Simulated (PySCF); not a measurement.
PySCF input (TPSSh/def2-TZVPD) for triplet BH3, an excited state (the ground state is a singlet):

```python
from pyscf import gto, scf, dft

mol = gto.M(
    atom='''
    B     0.11956204    0.20438511    0.05739984
    H    -1.03969664   -0.32502172    0.16632257
    H    -0.18756538   -0.93286924    0.55573881
    H     0.62945182    0.23596541   -1.00906060
    ''',
    basis='def2-tzvpd',
    charge=0,
    spin=2,
    verbose=4,
)

mf = dft.UKS(mol, xc='tpssh').density_fit(auxbasis='def2-universal-jkfit')
mf.grids.level = 3
mf.conv_tol = 1e-9
mf.max_cycle = 100
mf.max_memory = 1500
mf.kernel()
if not mf.converged:
    mf = mf.newton()
    mf.kernel(mf.make_rdm1())
for _ in range(2):
    mo, _, stable, _ = mf.stability(return_status=True)
    if stable:
        break
    mf.kernel(mf.make_rdm1(mo, mf.mo_occ))
mf.analyze()
```

Output from the end of the SCF, cut off partway through the spin populations:

```
Extra cycle  E= -26.4926178713049  delta_E= -9.52e-13  |g|= 3.71e-07  |ddm|= 1.96e-06
converged SCF energy = -26.4926178713049  <S^2> = 2.0043775  2S+1 = 3.0029169
uhf_internal: lowest eigs of H = [0.36750897 0.37274745 0.43059365]
<class 'pyscf.df.df_jk.DFUKS'> wavefunction is stable in the internal stability analysis
**** SCF Summaries ****
Total Energy =                         -26.492617871304898
Nuclear Repulsion Energy =               7.348459565712592
One-electron Energy =                  -48.683547010281345
Two-electron Energy =                   14.842469573263859
Two-electron Coulomb Energy =           19.941913065018042
DFT Exchange-Correlation Energy =       -5.099443491754184
HOMO-LUMO gap [eV] =                     2.457278264037231
**** MO energy ****
                             alpha | beta                alpha | beta
MO #1   energy= -6.72279509977693  | -6.70438918656771  occ= 1 | 1
MO #2   energy= -0.604653265207489 | -0.546769470560692 occ= 1 | 1
MO #3   energy= -0.391282611534931 | -0.373381468056218 occ= 1 | 1
MO #4   energy= -0.270084434547117 | -0.123190917850419 occ= 1 | 0
MO #5   energy= -0.213494229200718 | -0.0770467601285496 occ= 1 | 0
MO #6   energy= -0.00336972295298743 | 0.0177652116434466 occ= 0 | 0
MO #7   energy= 0.0458270733666404 | 0.0759381878573873 occ= 0 | 0
MO #8   energy= 0.0576722649616526 | 0.0924216628058331 occ= 0 | 0
MO #9   energy= 0.0737337081311084 | 0.0948557943945861 occ= 0 | 0
MO #10  energy= 0.0860084203035645 | 0.112253202391514  occ= 0 | 0
MO #11  energy= 0.0900912575412639 | 0.118456349629775  occ= 0 | 0
MO #12  energy= 0.0932964602159653 | 0.123792593719678  occ= 0 | 0
MO #13  energy= 0.110512868015704  | 0.141027765078351  occ= 0 | 0
MO #14  energy= 0.113509755536203  | 0.141131419707115  occ= 0 | 0
MO #15  energy= 0.169522176929285  | 0.207914433816347  occ= 0 | 0
MO #16  energy= 0.182430605904114  | 0.222186701256557  occ= 0 | 0
MO #17  energy= 0.209800984951318  | 0.237488725955034  occ= 0 | 0
MO #18  energy= 0.224578409416543  | 0.258808729957728  occ= 0 | 0
MO #19  energy= 0.265063621464767  | 0.280484025944926  occ= 0 | 0
MO #20  energy= 0.268924416349202  | 0.290102884947676  occ= 0 | 0
MO #21  energy= 0.273259757708767  | 0.294341960203685  occ= 0 | 0
MO #22  energy= 0.279861663280719  | 0.306163648076319  occ= 0 | 0
MO #23  energy= 0.29643289173516   | 0.314450217080743  occ= 0 | 0
MO #24  energy= 0.315806308357473  | 0.358563131151897  occ= 0 | 0
MO #25  energy= 0.351812285154627  | 0.383732555585854  occ= 0 | 0
MO #26  energy= 0.358661096871733  | 0.390710397023039  occ= 0 | 0
MO #27  energy= 0.398272676822064  | 0.416871561465179  occ= 0 | 0
MO #28  energy= 0.46802218045551   | 0.513708112977003  occ= 0 | 0
MO #29  energy= 0.490516579168884  | 0.539453288434961  occ= 0 | 0
MO #30  energy= 0.499623369589009  | 0.547624263696239  occ= 0 | 0
MO #31  energy= 0.572269636596181  | 0.605018234671984  occ= 0 | 0
MO #32  energy= 0.587661587055992  | 0.626976439885745  occ= 0 | 0
MO #33  energy= 0.686920306241943  | 0.74034883242882   occ= 0 | 0
MO #34  energy= 0.702521238645614  | 0.742783014200689  occ= 0 | 0
MO #35  energy= 0.822921832776883  | 0.871707222702041  occ= 0 | 0
MO #36  energy= 0.904494476597804  | 0.963200040089829  occ= 0 | 0
MO #37  energy= 1.05939576398226   | 1.11967023481744   occ= 0 | 0
MO #38  energy= 1.08866254160165   | 1.13933684033571   occ= 0 | 0
MO #39  energy= 1.20629446613774   | 1.25436022651724   occ= 0 | 0
MO #40  energy= 1.38168537337835   | 1.49747867263697   occ= 0 | 0
MO #41  energy= 1.4011796447166    | 1.53755870155487   occ= 0 | 0
MO #42  energy= 1.48325914346012   | 1.57566963794112   occ= 0 | 0
MO #43  energy= 1.62570433222995   | 1.69465669496488   occ= 0 | 0
MO #44  energy= 1.68484601363642   | 1.7814477715929    occ= 0 | 0
MO #45  energy= 1.74080873150815   | 1.85464145203474   occ= 0 | 0
MO #46  energy= 1.78116321367409   | 1.88478338146858   occ= 0 | 0
MO #47  energy= 1.82363073378744   | 1.89147983689925   occ= 0 | 0
MO #48  energy= 1.85590237244115   | 1.95507659347516   occ= 0 | 0
MO #49  energy= 1.87381926903775   | 1.96633004341715   occ= 0 | 0
MO #50  energy= 1.95612619668214   | 2.02354124072001   occ= 0 | 0
MO #51  energy= 1.99555300382318   | 2.06405868264755   occ= 0 | 0
MO #52  energy= 2.06614414899497   | 2.1611273571062    occ= 0 | 0
MO #53  energy= 2.13822799495449   | 2.22473974468198   occ= 0 | 0
MO #54  energy= 2.15730704019198   | 2.27583000062768   occ= 0 | 0
MO #55  energy= 2.31724315260841   | 2.44427509430316   occ= 0 | 0
MO #56  energy= 2.51896672586189   | 2.61917396953144   occ= 0 | 0
MO #57  energy= 2.64062266029431   | 2.72652606052826   occ= 0 | 0
MO #58  energy= 2.86044100544573   | 2.99942347828721   occ= 0 | 0
MO #59  energy= 3.02066209625622   | 3.21945596281676   occ= 0 | 0
MO #60  energy= 3.0389217964411    | 3.24110185783077   occ= 0 | 0
MO #61  energy= 3.2033933833065    | 3.32155592567644   occ= 0 | 0
MO #62  energy= 3.22615650855245   | 3.44924054975671   occ= 0 | 0
MO #63  energy= 3.47951563838691   | 3.75147428044348   occ= 0 | 0
MO #64  energy= 14.098331490036    | 14.1440117201826   occ= 0 | 0

To work with the spin densities directly, `use mulliken_meta_spin()` only printing them here.

 ** Mulliken spin pop alpha/beta on meta-lowdin orthogonal AOs **
 ** Mulliken Spin Density (per AO)  **
spin_pop of  0 B 1s        0.00003
spin_pop of  0 B 2s        0.26305
spin_pop of  0 B 3s        0.00266
spin_pop of  0 B 4s        0.00013
spin_pop of  0 B 5s        0.00004
spin_pop of  0 B 6s        0.00004
spin_pop of  0 B 2px       0.36052
spin_pop of  0 B 2py       0.51194
spin_pop of  0 B 2pz       0.46333
spin_pop of  0 B 3px       0.00007
spin_pop of  0 B 3py       0.00035
spin_pop of  0 B 3pz       0.00054
spin_pop of  0 B 4px       0.00010
spin_pop of  0 B 4py       0.00019
spin_pop of  0 B 4pz      -0.00000
spin_pop of  0 B 3dxy     -0.00053
spin_pop of  0 B 3dyz      0.00058
spin_pop of  0 B 3dz^2    -0.00024
spin_pop of  0 B 3dxz     -0.00060
spin_pop of  0 B 3dx2-y2    0.00213
spin_pop of  0 B 4dxy      0.00005
spin_pop of  0 B 4dyz     -0.00002
spin_pop of  0 B 4dz^2    -0.00004
spin_pop of  0 B 4dxz     -0.00005
spin_pop of  0 B 4dx2-y2    0.00003
spin_pop of  0 B 5dxy      0.00007
spin_pop of  0 B 5dyz      0.00003
spin_pop of  0 B 5dz^2     0.00002
spin_pop of  0 B 5dxz      0.00001
spin_pop of  0 B 5dx2-y2    0.00014
spin_pop of  0 B 4f-3     -0.00005
spin_pop of  0 B 4f-2     -0.00019
spin_pop of  0 B 4f-1      0.00002
spin_pop of  0 B 4f+0      0.00001
spin_pop of  0 B 4f+1      0.00019
```
